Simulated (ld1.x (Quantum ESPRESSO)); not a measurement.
## cobalt (Co): ultrasoft pseudisation with LDA (PZ), non-relativistic reference atom.

```
Element                 : cobalt (Co)
Generator               : ld1.x (Quantum ESPRESSO) 7.5
Type                    : ultrasoft
Functional              : LDA (PZ)
Relativity              : non-relativistic
Frozen core             : [Ar]
Valence charge          : 9
Reference configuration : 3d7 4s1.75 4p0.25
Partial waves           : 4s (bound): rcut 1.90, rcutus 2.10 bohr; 4s channel at 0.6 Ry: rcut 1.90, rcutus 2.10 bohr; 4p (bound): rcut 3.10, rcutus 3.95 bohr; 4p channel at 0.8 Ry: rcut 3.10, rcutus 3.95 bohr; 3d (bound): rcut 1.10, rcutus 1.40 bohr; 3d channel at 1.65 Ry: rcut 1.10, rcutus 1.40 bohr
Local potential         : all-electron potential smoothed inside 2.85 bohr (lloc = -1)
Core correction         : a·sin(br)/r model core inside 1.15 bohr
Augmentation charge     : built from norm-conserving waves at rcut, not smoothed further
```

All-electron outer shells of the reference configuration (LDA (PZ), non-relativistic, ld1.x):

```tsv
shell	level (eV)	outermost node (bohr)	outermost maximum (bohr)
3p	-65.46	0.29	0.68
3d	-9.23	–	0.66
4s	-5.88	0.97	2.32
4p	-1.67	1.05	3.17
```

Task: Does the generator finish with these settings?

Result: Yes, a potential is produced and its reference levels are reproduced.

Task: Is the overlap operator S = 1 + Σ q|β⟩⟨β| positive definite (Bessel basis up to 400 Ry)?

Result: No: its lowest eigenvalue is -0.053, in the s channel, so the generalised eigenproblem breaks down once the basis is large enough.

Task: Tests: 3d7 4s2 4p0; 3d7 4s1 4p0; 3d7 4s0 4p0; 3d5 4s0 4p0; 3d8 4s0 4p0; 3d7 4s0 4p2; 3d7 4s0 4p1. Which has the largest error in its energy relative to the reference configuration, and how large is it?

Result: 3d5 4s0 4p0, with -1042 meV (all-electron minus pseudo) on +117.32 eV.

The ghost test of this file was not conclusive. Its overlap operator is not positive definite in a basis up to 400 Ry (lowest eigenvalue s -0.05), so the file is unfit for use: the generalised eigenproblem breaks down once the basis is large enough, and its test numbers describe a broken file.

Timing: the run behind this took 2.3 s (wall time) on one thread (processor not recorded).
